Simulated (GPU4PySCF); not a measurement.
GPU4PySCF input file for Zr(Cp)2(Me)2 (C12H16Zr), SMILES [CH3][Zr+2][CH3].c1cc[cH-]c1.c1cc[cH-]c1 (of its parts, which are bonded in the computed structure), neutral, multiplicity 1, ωB97M-D3(BJ)/def2-TZVP. 

```python
import numpy as np
import cupy as cp
from pyscf import gto, lo
from gpu4pyscf import dft
import os
os.environ['JAX_PLATFORMS'] = 'cpu'
from ase import Atoms, units
from ase.calculators.calculator import Calculator, all_changes
from sella import Sella

mol = gto.M(
    atom='''
    Zr    0.20110000    0.10070000    0.08520000
    C    -0.53780000   -1.51410000    1.89980000
    C    -1.54900000   -1.54150000    0.94700000
    C    -2.18230000   -0.28420000    0.88920000
    C    -1.59550000    0.55590000    1.83750000
    C    -0.58480000   -0.16280000    2.48630000
    H    -0.01480000   -2.34080000    2.26750000
    H    -1.83130000   -2.51040000    0.36720000
    H    -3.04820000   -0.04060000    0.26000000
    H    -1.95640000    1.57060000    2.09120000
    H    -0.02460000    0.18130000    3.34890000
    C    -1.01880000   -0.66730000   -1.98820000
    C     0.29290000   -1.19110000   -2.09690000
    C     1.14180000   -0.07570000   -2.26060000
    C     0.35300000    1.07910000   -2.25180000
    C    -0.95800000    0.71970000   -2.10080000
    H    -1.93620000   -1.28020000   -2.03340000
    H     0.58720000   -2.25040000   -2.16140000
    H     2.22810000   -0.13100000   -2.43700000
    H     0.75050000    2.07060000   -2.47380000
    H    -1.80710000    1.36010000   -2.12220000
    C     0.82450000    2.14820000    0.63350000
    H     0.97890000    2.35820000    1.70510000
    H     0.03070000    2.87540000    0.25900000
    H     1.77560000    2.50160000    0.12810000
    C     2.18050000   -0.79990000    0.61330000
    H     2.23560000   -1.85350000    0.45100000
    H     2.46440000   -0.60350000    1.70720000
    H     2.98820000   -0.32780000    0.03550000
    ''',
    basis='def2-TZVP',
    ecp={'Zr': 'def2-tzvp'},
    charge=0,
    spin=0,
    max_memory=12000,
    verbose=3,
)
mf = dft.RKS(mol, xc='wb97m-d3bj').density_fit(auxbasis='def2-universal-jkfit')
mf.cphf_grids.atom_grid, mf.cphf_grids.prune = (75, 302), None
mf.grids.atom_grid = (99, 590)
mf.conv_tol = 1e-9
mf.max_cycle = 100
mf.kernel()
grad = mf.nuc_grad_method()
scan = grad.as_scanner()
scan.verbose = scan.base.verbose = 0
class SCF(Calculator):
    implemented_properties = ['energy', 'forces']
    def calculate(self, atoms=None, properties=None, system_changes=all_changes):
        super().calculate(atoms, properties, system_changes)
        e, g = scan(mol.set_geom_(self.atoms.positions, unit='Angstrom', inplace=False))
        assert scan.converged
        self.results = {'energy': float(e) * units.Hartree, 'forces': -np.asarray(g) * units.Hartree / units.Bohr}
atoms = Atoms(mol.elements, mol.atom_coords(unit='Angstrom'), calculator=SCF())
conv = Sella(atoms, order=0, internal=True, allow_fragments=True).run(fmax=0.005, steps=200)
mol_eq = mol.set_geom_(atoms.positions, unit='Angstrom', inplace=False)
print(mol_eq.tostring(format='xyz'))
mf.reset(mol_eq)
mf.verbose = 3
mf.kernel()
```

Log of the run:

```
converged SCF energy = -514.273502015354
     Step          Energy         fmax         cmax       rtrust          rho
Sella   0   -13994.094785       3.2567       0.0000       0.1000       1.0000
Sella   1   -13994.607984       3.2567       0.0000       0.1000       1.1412
Sella   2   -13994.710296       1.3852       0.0000       0.1000       1.5143
Sella   3   -13994.794416       0.7657       0.0000       0.1000       1.2131
Sella   4   -13994.820482       0.7098       0.0000       0.1000       1.4122
Sella   5   -13994.835031       0.6166       0.0000       0.1000       1.2368
Sella   6   -13994.840262       0.5278       0.0000       0.1000       1.5037
Sella   7   -13994.846943       0.4713       0.0000       0.1000       1.3882
Sella   8   -13994.851728       0.3715       0.0000       0.1000       1.4063
Sella   9   -13994.855249       0.2775       0.0000       0.1000       1.3788
Sella  10   -13994.857563       0.1933       0.0000       0.1000       1.3875
Sella  11   -13994.859192       0.1296       0.0000       0.1000       1.3862
Sella  12   -13994.860392       0.0806       0.0000       0.1000       1.4031
Sella  13   -13994.861321       0.0762       0.0000       0.1000       1.3689
Sella  14   -13994.861863       0.0569       0.0000       0.1000       1.3299
Sella  15   -13994.862116       0.0407       0.0000       0.1000       1.3554
Sella  16   -13994.862262       0.0261       0.0000       0.1000       1.4102
Sella  17   -13994.862382       0.0187       0.0000       0.1000       1.4567
Sella  18   -13994.862512       0.0170       0.0000       0.1000       1.5065
Sella  19   -13994.862684       0.0239       0.0000       0.1000       1.5235
Sella  20   -13994.862899       0.0253       0.0000       0.1000       1.5192
Sella  21   -13994.863149       0.0302       0.0000       0.1000       1.5666
Sella  22   -13994.863527       0.0370       0.0000       0.1000       1.6056
Sella  23   -13994.864233       0.0528       0.0000       0.1000       1.5255
Sella  24   -13994.865216       0.0725       0.0000       0.1000       1.2617
Sella  25   -13994.866571       0.1364       0.0000       0.1000       1.4904
Sella  26   -13994.868459       0.1252       0.0000       0.1000       1.3604
Sella  27   -13994.869733       0.1755       0.0000       0.1000       1.3424
Sella  28   -13994.870372       0.1991       0.0000       0.1000       0.4813
Sella  29   -13994.871540       0.2556       0.0000       0.1000       1.1786
Sella  30   -13994.872446       0.2074       0.0000       0.1000       1.4027
Sella  31   -13994.873470       0.1739       0.0000       0.1000       0.5518
Sella  32   -13994.874336       0.1516       0.0000       0.1000       1.0855
Sella  33   -13994.874673       0.1047       0.0000       0.1000       1.5479
Sella  34   -13994.875041       0.0936       0.0000       0.1000       0.8166
Sella  35   -13994.875307       0.1116       0.0000       0.1000       0.9342
Sella  36   -13994.875502       0.0525       0.0000       0.1000       1.7411
Sella  37   -13994.875819       0.0397       0.0000       0.1000       1.1850
Sella  38   -13994.875891       0.0346       0.0000       0.1000       1.5849
Sella  39   -13994.876008       0.0196       0.0000       0.1000       1.3114
Sella  40   -13994.876044       0.0173       0.0000       0.1000       1.4116
Sella  41   -13994.876071       0.0147       0.0000       0.1000       1.5223
Sella  42   -13994.876082       0.0095       0.0000       0.1000       1.4428
Sella  43   -13994.876091       0.0058       0.0000       0.1000       1.7766
Sella  44   -13994.876096       0.0052       0.0000       0.1000       1.5647
29
XYZ from PySCF
Zr          0.13003930        0.04264627        0.05438878
C          -0.68351880       -1.39735084        1.98848510
C          -1.70399641       -1.38854443        1.01584449
C          -2.22535711       -0.07339605        0.94306644
C          -1.52108170        0.72414334        1.86659515
C          -0.56276052       -0.09145791        2.50350783
H          -0.08117033       -2.24454246        2.26716215
H          -2.04122219       -2.23671650        0.44414705
H          -3.02775757        0.25465797        0.30413844
H          -1.66699523        1.77699242        2.03713605
H           0.15640639        0.23472424        3.23604650
C          -0.70825223       -0.95604666       -2.10120018
C           0.69675386       -1.00906471       -2.19186344
C           1.17881580        0.31482612       -2.25268509
C           0.07361292        1.18829744       -2.21735252
C          -1.09497152        0.40665357       -2.11420602
H          -1.37284170       -1.80161488       -2.04540657
H           1.30016073       -1.90052602       -2.18605465
H           2.21464017        0.60786493       -2.29039902
H           0.11755325        2.26346740       -2.23500937
H          -2.10448693        0.77950337       -2.07254270
C           0.87443944        2.12839387        0.55577441
H           1.14914984        2.19141790        1.61211361
H           0.14337250        2.91950176        0.36639642
H           1.76320850        2.36478118       -0.03595248
C           1.99428721       -1.14002727        0.58477580
H           1.89053119       -2.22015036        0.44777142
H           2.26095633       -0.97375182        1.63227508
H           2.83868481       -0.81808187       -0.03055270
converged SCF energy = -514.302214648417
```

Self-consistency was reached.
